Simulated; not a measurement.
Consider the redistribution: `S[SiH2]BCl` + `O[CH2][SnH3]` → `ClB[CH2][SnH3]` + `O[SiH2]S`.

Isolated molecules relaxed with PBE0-D4/def2-TZVP; ΔE leaves out vibrations. CCSD(T)/CBS is the MP2 limit (def2-TZVPP, def2-QZVPP) plus CCSD(T) − MP2 in def2-TZVPP, frozen cores. Functionals use def2-TZVPP. B3LYP here is the variant with VWN-RPA as its local correlation; programs differ in this. Elements past krypton have def2 core potentials. For Sn outer-core shells are correlated without core-valence functions, which leaves a few kJ/mol of doubt a bond. Each species was taken in one conformer, which may not be the lowest.

`S[SiH2]BCl`:

Cartesian coordinates in Å:
```
S 0.993 -0.761 -1.669
Si -0.716 -0.243 -0.467
B 0.105 0.128 1.327
Cl 0.754 1.713 1.649
H 1.617 0.412 -1.467
H -1.567 -1.459 -0.501
H -1.463 0.908 -1.041
H 0.276 -0.698 2.171
```

`O[CH2][SnH3]`:

```xyz
9

O     0.308    1.602    0.922
C     0.500    0.203    0.861
Sn   -0.582   -0.719   -0.785
H     0.685    2.000    0.134
H     0.114   -0.206    1.796
H     1.561   -0.067    0.801
H    -0.233    0.200   -2.188
H    -0.088   -2.337   -1.040
H    -2.264   -0.676   -0.502
```

`ClB[CH2][SnH3]`:

```xyz
10

Cl    2.488    1.154    0.403
B     0.751    1.368    0.198
C    -0.234    0.408    0.844
Sn   -0.511   -1.169   -0.642
H     0.417    2.259   -0.524
H    -1.239    0.810    0.986
H     0.114   -0.123    1.731
H     0.901   -2.118   -0.710
H    -0.846   -0.489   -2.169
H    -1.840   -2.101   -0.117
```

`O[SiH2]S`:

```xyz
7

O     0.805   -0.498    1.167
Si   -0.096   -0.490   -0.206
S    -0.409    1.463   -1.005
H     1.640   -0.028    1.147
H     0.565   -1.206   -1.326
H    -1.369   -1.132    0.182
H    -1.137    1.891    0.041
```

```json
{"level": "PBE0-D4", "ΔE (kJ/mol)": "-259.1", "difference from CCSD(T)/CBS": "15.8"}
{"level": "B3LYP-D4", "ΔE (kJ/mol)": "-263.1", "difference from CCSD(T)/CBS": "11.8"}
{"level": "B2PLYP", "ΔE (kJ/mol)": "-272.8", "difference from CCSD(T)/CBS": "2.1"}
{"level": "PBE", "ΔE (kJ/mol)": "-246.6", "difference from CCSD(T)/CBS": "28.3"}
{"level": "r2SCAN", "ΔE (kJ/mol)": "-268.9", "difference from CCSD(T)/CBS": "6.0"}
{"level": "PBE0", "ΔE (kJ/mol)": "-258.5", "difference from CCSD(T)/CBS": "16.4"}
{"level": "B3LYP", "ΔE (kJ/mol)": "-261.9", "difference from CCSD(T)/CBS": "13.0"}
{"level": "HF/def2-TZVPP", "ΔE (kJ/mol)": "-278.6", "difference from CCSD(T)/CBS": "-3.7"}
{"level": "MP2/def2-TZVPP", "ΔE (kJ/mol)": "-290.2", "difference from CCSD(T)/CBS": "-15.3"}
{"level": "SCS-MP2/def2-TZVPP", "ΔE (kJ/mol)": "-281.8", "difference from CCSD(T)/CBS": "-6.9"}
{"level": "CCSD/def2-TZVPP", "ΔE (kJ/mol)": "-273.4", "difference from CCSD(T)/CBS": "1.5"}
{"level": "CCSD(T)/def2-TZVPP", "ΔE (kJ/mol)": "-272.2", "difference from CCSD(T)/CBS": "2.7"}
{"level": "MP2/def2-QZVPP", "ΔE (kJ/mol)": "-292.3", "difference from CCSD(T)/CBS": "-17.4"}
{"level": "SCS-MP2/def2-QZVPP", "ΔE (kJ/mol)": "-284.0", "difference from CCSD(T)/CBS": "-9.1"}
{"level": "HF/CBS(def2)", "ΔE (kJ/mol)": "-280.3", "difference from CCSD(T)/CBS": "-5.4"}
{"level": "CCSD/CBS(def2)", "ΔE (kJ/mol)": "-276.1", "difference from CCSD(T)/CBS": "-1.2"}
{"level": "CCSD(T)/CBS", "ΔE (kJ/mol)": "-274.9", "difference from CCSD(T)/CBS": "0"}
```

Largest T1 diagnostic among the species: 0.013.

From PBE to PBE0 (25 % exact exchange), in def2-TZVPP and without D4, ΔE moves by −11.9 kJ/mol.

CCSD(T)/CBS has its own doubt, a few kJ/mol and more with outer-core shells, so smaller differences from it don't rank the levels.

Wall times of runs on species here (7 to 10 atoms): PBE0-D4/def2-TZVPP single point (4 runs), 2.5 to 4.7 s each on 2 to 4 threads; B3LYP-D4/def2-TZVPP single point (4 runs), 3.5 to 6.5 s each on 2 to 4 threads; MP2/def2-QZVPP single point (4 runs), 14 to 23 s each on 2 to 4 threads; PBE0-D4/def2-TZVP relaxation (4 runs), 31 to 63 s each on 2 to 4 threads; CCSD(T)/def2-TZVPP single point (4 runs), 49 s to 2.5 min each on 2 to 4 threads; PBE0-D4/def2-TZVP vibrational analysis (3 runs), 93 s to 1.9 min each on 2 threads. They ran on various AMD EPYC, Arm Neoverse and Intel Xeon processors. The hosts were shared, and the program was a development build.
